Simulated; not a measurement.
`B[O][GeH3]` + `CC(=O)O` → `CC(=O)[O][GeH3]` + `BO`  (ligand exchange at a Ge–O bond)

Gas-phase electronic energies from the program, PBE0-D4/def2-TZVP geometries. CCSD(T)/CBS is the MP2 limit (def2-TZVPP, def2-QZVPP) plus CCSD(T) − MP2 in def2-TZVPP, frozen cores. This one scheme is used for every species. Functionals use def2-TZVPP. B3LYP here is the variant with VWN-RPA as its local correlation; programs differ in this. For Ge outer-core shells are correlated without core-valence functions, which leaves a few kJ/mol of doubt a bond. Scalar relativity is left out up to krypton. One conformer a species, not always the lowest.

| level | ΔE (kJ/mol) |
| --- | --- |
| B3LYP-D4 | -9.8 |
| ωB97M-V | -10.7 |

What does CCSD(T)/CBS give? (Estimate.)

The program gave: -11.5 kJ/mol. The listed levels differ from it by 1.7, 0.8 kJ/mol.

Largest T1 diagnostic among the species: 0.015.

Leaving LDA and LC-ωPBE aside and taking each functional with its dispersion term where it has one, the values, not all of them listed here, spread over 3.4 kJ/mol, from revPBE-D4 to B2PLYP. In def2-TZVPP, CCSD(T) changes the Hartree–Fock value by −7.3 kJ/mol (the triples alone add −1.7 kJ/mol) and MP2 changes it by −7.6 kJ/mol.

CCSD(T)/CBS has its own doubt, a few kJ/mol and more with outer-core shells, so smaller differences from it don't rank the levels.

Wall-clock times of runs on species here (5 to 11 atoms): revPBE-D4/def2-TZVPP single point (4 runs), 0.55 to 2.3 s each; B3LYP-D4/def2-TZVPP single point (4 runs), 0.85 to 5.5 s each; MP2/def2-QZVPP single point (3 runs), 8.5 to 30 s each; PBE0-D4/def2-TZVP vibrational analysis (4 runs), 13 s to 3.2 min each. They ran on 2 to 4 threads of Arm Neoverse V1 (where recorded). Some hosts were shared with other jobs. The program was a development build.
